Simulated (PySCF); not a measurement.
# H₅AlGeSi, SMILES `[AlH2][Ge][SiH3]` (charge 0, multiplicity 3)

All values below come from PySCF 2.14.0 with PBE0-D3(BJ)/def2-TZVP.

```json
{
 "highest_occupied_spin_orbital": "-6.00 eV",
 "dipole_moment": "0.20 D",
 "total_energy": "-2611.3899 Ha",
 "cost": "about 120 core-seconds (a rough figure)"
}
```

Bonds (Å): Al1–Ge2 2.424, Al1–H4 1.588, Al1–H5 1.583, Ge2–Si3 2.382, Si3–H6 1.487, Si3–H7 1.488, Si3–H8 1.489. Bond angles (°): Ge2–Al1–H4 119.4, Ge2–Al1–H5 117.9, H4–Al1–H5 122.8, Al1–Ge2–Si3 131.2, Ge2–Si3–H6 109.4, Ge2–Si3–H7 110.5, Ge2–Si3–H8 110.7, H6–Si3–H7 108.7, H6–Si3–H8 108.7, H7–Si3–H8 108.9.
Charge 0, spin multiplicity 3.
